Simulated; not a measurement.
Species: Pu II. Configuration: [Rn] 5f6 7p1 (not the ground configuration).

Method: scalar-relativistic Kohn-Sham, PBE, spin-polarised, spherical densities, finite nucleus; open shells are filled with parallel spins first (spin-orbit coupling, left out, can overturn this in heavy ions); Fermi nuclear charge, rms radius 5.8948 fm; computed with a radial shooting solver on a logarithmic mesh with Libxc functionals.

Energy parts (eV):
part                       energy
total                  -804068.30
kinetic                 952868.41
electron-nucleus      -2041534.90
Hartree                 297948.71
exchange-correlation    -13350.52

Orbitals (lengths in bohr, moments of r in powers of bohr; <r^-3> diverges for s and p1/2; r(90%) holds 90 % of the orbital's charge):
orbital,occ.,eigenvalue (eV),<1/r>,r(90%),<r^-3>
1s up,1,-122181.4,127.4,0.0245,-
1s down,1,-122181.4,127.4,0.0245,-
2s up,1,-23041.16,30.06,0.0868,-
2s down,1,-23041.15,30.06,0.0868,-
2p up,3,-19012.27,24.83,0.0851,52070
2p down,3,-19012.26,24.83,0.0851,52070
3s up,1,-5862.594,11.06,0.210,-
3s down,1,-5862.024,11.06,0.210,-
3p up,3,-4749.381,9.597,0.221,12740
3p down,3,-4748.784,9.598,0.221,12740
3d up,5,-3811.676,8.882,0.208,1388
3d down,5,-3811.212,8.882,0.208,1388
4s up,1,-1516.552,4.836,0.442,-
4s down,1,-1516.182,4.835,0.442,-
4p up,3,-1152.964,4.234,0.482,3387
4p down,3,-1152.658,4.233,0.482,3386
4d up,5,-796.9010,3.824,0.512,337.9
4d down,5,-796.5649,3.824,0.511,337.8
4f up,7,-423.6216,3.483,0.526,76.23
4f down,7,-423.0774,3.483,0.526,76.22
5s up,1,-344.4177,2.193,0.903,-
5s down,1,-342.5616,2.200,0.901,-
5p up,3,-231.0955,1.886,1.03,816.4
5p down,3,-228.6187,1.893,1.02,824.4
5d up,5,-114.3940,1.568,1.23,66.67
5d down,5,-111.2839,1.576,1.23,67.55
6s up,1,-57.6424,0.9327,2.01,-
6s down,1,-54.3370,0.9235,2.03,-
6p up,3,-30.8859,0.7340,2.54,127.6
6p down,3,-28.3010,0.7193,2.59,120.7
5f up,6,-10.5696,0.9798,2.26,6.541
5f down,0,-7.3793,0.9516,2.43,6.252
7p up,1,-6.1375,0.2466,7.14,12.29

The highest occupied level is 7p up at -6.138 eV. The configuration is held as typed, so some empty levels lie below it. The electron density at the nucleus is 8.025e+06 e/bohr^3 (large components only).

The run behind this needed 0.38 s of wall time on one thread (processor not recorded).
